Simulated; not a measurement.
Input (CCSD(T)/6-31G*):

Input:
```yaml
crystal:
  periodic: [false, false, false]
  atoms:
    - {symbol: Zn, position_ang: [0.00000000, 0.00000000, 0.00000000]}
    - {symbol: H, position_ang: [-0.00000000, -0.00000000, -1.54404455]}
    - {symbol: H, position_ang: [0.00000000, 0.00000000, 1.54404455]}
basis:
  gaussian:
    orbitals: 6-31G*
magnetization: {spin_polarized: false}
correlation: {method: ccsd_t, electrons: outside_noble_gas}
```

Output:

```
Functional definition: HF
integrals: 0.01 GiB planned
389 factors; integrals over basis functions are off by at most 8.8e-4 eV
mean field: 0.08 GiB planned
mean field evaluation 1: about -48397.9249 eV, gradient 9.5e0 eV
mean field evaluation 2: about -48397.9322 eV, gradient 9.5e0 eV
mean field evaluation 4: about -48398.2700 eV, gradient 1.9e0 eV
mean field evaluation 8: about -48398.2802 eV, gradient 6.7e-4 eV
mean field evaluation 16: about -48398.2799 eV, gradient 2.4e-1 eV
mean field -48398.28018545 eV, -1778.6039912826 hartree, gradient 4.2e-6 eV, S^2 0.000000; 0 other end points of the search recorded, 0 dependent functions left out
9 core orbitals not correlated
reference -48398.28018545 eV, -1778.6039912826 hartree; 7, 7 occupied and 24, 24 virtual orbitals, 389 factors
second order -7.17335828 eV of doubles, -0.00000000 eV of singles
coupled cluster: 0.06 GiB planned
cycle   1  -6.45621392 eV  change    7.2e-1 eV  update   8.0e-2
cycle   2  -6.78887502 eV  change   -3.3e-1 eV  update   2.8e-2
cycle   3  -6.84570378 eV  change   -5.7e-2 eV  update   1.6e-2
cycle   4  -6.82649667 eV  change    1.9e-2 eV  update   3.9e-3
cycle   5  -6.82568828 eV  change    8.1e-4 eV  update   1.7e-3
cycle   6  -6.82703600 eV  change   -1.3e-3 eV  update   4.1e-4
cycle   7  -6.82685060 eV  change    1.9e-4 eV  update   1.1e-4
cycle   8  -6.82681194 eV  change    3.9e-5 eV  update   2.7e-5
cycle   9  -6.82683633 eV  change   -2.4e-5 eV  update   7.3e-6
cycle  10  -6.82684151 eV  change   -5.2e-6 eV  update   2.2e-6
perturbative correction -0.18953041 eV, -0.0069651140 hartree
Total energy: -48405.29655737 eV, -1778.8618381948 hartree
```
